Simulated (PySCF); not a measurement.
The vertical singlet excitations below were computed for one of the candidates. Method used: TDDFT CAM-B3LYP/def2-SVPD, vertical, gas phase, core orbitals frozen in the response in PySCF. Geometries: GFN2-xTB, one conformer each.

```tsv
state	E (eV)	λ (nm)	f
S1	5.82	213.2	0.0015
S2	6.38	194.2	0.358
S3	6.99	177.4	0.052
S4	7.17	172.9	0.010
S5	7.51	165.1	0.0065
S6	7.62	162.8	0.0021
S7	7.77	159.7	0.020
S8	7.95	155.9	0.019
```

Question: Which structure fits? All have the formula C4H8FNSi2.
A. `N#C/C([SiH3])=C(\[SiH3])CF`
B. `N#C[C@H](F)/C([SiH3])=C\[SiH3]`
C. `N#C[C@@]1(F)CC[SiH2][SiH2]1`
D. `C#C[Si@@](F)(C[SiH3])N=C`
E. `C#C[C@@H]1[SiH2]N[SiH2][C@@H]1F`

Answer: B. Its S1 lies at 5.82 eV; the nearest of the others has S1 at 5.52 eV. S1 is HOMO-1→LUMO (94%). Löwdin shares by element: HOMO carbon 64% or more, silicon 12% (atoms not listed hold the other 25%); LUMO carbon 60% or more, silicon 12% or more (atoms not listed hold the other 28%). At the same level the other candidates give, for their lowest levels:
- `N#C[C@@]1(F)CC[SiH2][SiH2]1`: 6.36 eV (f 0.017); 6.70 eV (f 0.083); 6.94 eV (f 0.017); 7.52 eV (f 0.096); 7.59 eV (f 0.082); T1 5.76 eV; HOMO -9.54, LUMO 0.17 eV
- `N#C/C([SiH3])=C(\[SiH3])CF`: 5.52 eV (f 0.000); 5.66 eV (f 0.319); 6.40 eV (f 0.000); 6.92 eV (f 0.000); 7.19 eV (f 0.001); T1 3.42 eV; HOMO -9.33, LUMO -0.96 eV
- `C#C[C@@H]1[SiH2]N[SiH2][C@@H]1F`: 6.25 eV (f 0.007); 6.38 eV (f 0.002); 6.75 eV (f 0.001); 6.88 eV (f 0.006); 6.95 eV (f 0.010); T1 5.44 eV; HOMO -8.77, LUMO 0.76 eV
- `C#C[Si@@](F)(C[SiH3])N=C`: 4.10 eV (f 0.000); 6.11 eV (f 0.000); 6.33 eV (f 0.001); 6.36 eV (f 0.001); 6.71 eV (f 0.045); T1 3.50 eV; HOMO -8.80, LUMO -0.04 eV

Shape of the structure used: `[N:1]#[C:2][C@H:3]([F:4])/[C:5]([SiH3:6])=[CH:7]\[SiH3:8]`: C2–C3–C5–Si6 95°.
Triplets come from the Tamm–Dancoff approximation.

Time and hardware: 5 timed runs behind this (TDDFT CAM-B3LYP/def2-SVPD; inputs of 16 atoms) needed 2.1 to 2.9 min of wall time each (median 2.3 min), on one thread of various Arm Neoverse and Intel Xeon processors. The hosts were shared with other jobs, which can slow a run.
